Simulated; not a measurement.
Cu+, 28 electrons, occupied as [Ar] 3d10 (the NIST ground configuration).

Method: scalar-relativistic Kohn-Sham, AM05, spin-polarised, spherical densities, finite nucleus; Fermi nuclear charge, rms radius 3.8823 fm; computed with a radial shooting solver on a logarithmic mesh with Libxc functionals.

Energy parts (eV):
total: -44956.425
kinetic: 45610.230
electron-nucleus: -108085.649
Hartree: 19285.570
exchange-correlation: -1766.576

Orbitals (lengths in bohr, moments of r in powers of bohr; r(max) is where P^2 peaks; r(90%) holds 90 % of the orbital's charge):
| orbital | occ. | eigenvalue (eV) | <r> | r(max) | r(90%) |
|---|---|---|---|---|---|
| 1s | 2 | -8843.142 | 0.05220 | 0.03416 | 0.0932 |
| 2s | 2 | -1068.812 | 0.2355 | 0.1969 | 0.365 |
| 2p | 6 | -924.3339 | 0.2066 | 0.1582 | 0.338 |
| 3s | 2 | -122.7304 | 0.7139 | 0.6142 | 1.07 |
| 3p | 6 | -80.4976 | 0.7514 | 0.6201 | 1.16 |
| 3d | 10 | -13.6385 | 1.013 | 0.6024 | 1.82 |
| 4s | 0 | -11.7295 | 2.585 | 2.124 | 3.92 |
| 4p | 0 | -6.3582 | 3.479 | 2.783 | 5.38 |

The highest occupied level is 3d at -13.638 eV. The electron density at the nucleus is 2.231e+04 e/bohr^3 (large components only). Summed over all electrons, <r^2> = 19.78 bohr^2, which gives a Langevin (diamagnetic) susceptibility term of -15.7 x 10^-6 cm^3/mol. The density falls to 0.001 e/bohr^3 at r = 3.31 bohr.

The run behind this took 0.23 s of wall time on one thread (processor not recorded).
